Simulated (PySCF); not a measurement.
Mean harmonic wavenumber (cm⁻¹) of eight silicon and germanium compounds: PBE-D3(BJ) beside PBE0-D3(BJ), computed with PySCF for isolated molecules in the bases named; differences from unrounded values. The eight are the first of their class met in an unordered collection, after screening for sound electronic states; none was chosen by its value. Each level has its own optimised geometry.

```tsv
molecule	basis	PBE0-D3(BJ)	PBE-D3(BJ)	difference
C2H9FSi2, SMILES CC[SiH2][SiH2]F	def2-SVP	1252	1212	-40
C3H6F2Si, SMILES FC(F)=CC[SiH3]	def2-SVP	1179	1137	-42
BH9Si3, SMILES [SiH3]B([SiH3])[SiH3]	def2-SVP	1024	989	-35
CH₅Cl₂NSi, SMILES CN[SiH](Cl)Cl	def2-SVP	1232	1190	-42
C3H7ClSi, SMILES C/C=C/[SiH2]Cl	def2-SVP	1310	1266	-43
C2H4F2Si2, SMILES C#C[Si@H](F)[SiH2]F	def2-SVP	945	910	-35
C2H9N3Si, SMILES C/C=N/[SiH](N)N	def2-SVP	1351	1306	-45
H9NSi3, SMILES [SiH3]N[SiH2][SiH3]	def2-SVP	1111	1074	-37
```

PBE-D3(BJ) lies below PBE0-D3(BJ) in 8 and above it in 0 of the eight; the mean signed difference is -40 and the largest -45 cm⁻¹.
